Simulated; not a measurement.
Values are calculated unless marked as measured or tabulated.
Q: All-electron atom: Es+ in [Rn] 5f11 7s1. Code: a radial shooting solver on a logarithmic mesh with Libxc functionals. Model: Dirac Kohn-Sham, PBEsol, spin-unpolarised, spherical densities, finite nucleus; open shells fill j = l - 1/2 first; Fermi nuclear charge, rms radius 5.85 fm (estimated from 0.836 A^(1/3) + 0.57 fm). Some entries of the table are withheld. Estimate them.

| orbital | occ. | eigenvalue (hartree) | <r> (bohr) |
|---|---|---|---|
| 1s1/2 | 2 | -5091.634 | 0.01221 |
| 2s1/2 | 2 | -978.6715 | 0.05033 |
| 2p1/2 | 2 | -947.6417 | 0.04025 |
| 2p3/2 | 4 | -743.8253 | 0.05149 |
| 3s1/2 | 2 | -252.8378 | 0.1315 |
| 3p1/2 | 2 | -238.3196 | 0.1229 |
| 3p3/2 | 4 | -190.4647 | 0.1430 |
| 3d3/2 | 4 | -167.4971 | 0.1227 |
| 3d5/2 | 6 | -158.2266 | 0.1285 |
| 4s1/2 | 2 | -67.19462 | 0.2840 |
| 4p1/2 | 2 | (1) | (2) |
| 4p3/2 | 4 | (3) | (4) |
| 4d3/2 | 4 | -36.78737 | 0.3133 |
| 4d5/2 | 6 | -34.47761 | 0.3244 |
| 4f5/2 | 6 | -20.35415 | 0.3076 |
| 4f7/2 | 8 | -19.71673 | 0.3129 |
| 5s1/2 | 2 | -15.52661 | 0.5786 |
| 5p1/2 | 2 | -12.74503 | 0.5963 |
| 5p3/2 | 4 | -9.41997 | 0.6776 |
| 5d3/2 | 4 | -5.33999 | 0.7429 |
| 5d5/2 | 6 | -4.84729 | 0.7710 |
| 6s1/2 | 2 | -2.36368 | 1.281 |
| 6p1/2 | 2 | -1.54299 | 1.431 |
| 6p3/2 | 4 | -1.03731 | 1.713 |
| 5f5/2 | 6 | -0.44148 | 1.137 |
| 5f7/2 | 5 | -0.37606 | 1.184 |
| 7s1/2 | 1 | -0.34692 | 3.527 |

A: 
(1) 4p1/2 eigenvalue (hartree): -60.43616
(2) 4p1/2 <r> (bohr): 0.2809
(3) 4p3/2 eigenvalue (hartree): -47.50203
(4) 4p3/2 <r> (bohr): 0.3194

Run time: the run behind this took 0.22 s of wall time on one thread (processor not recorded).
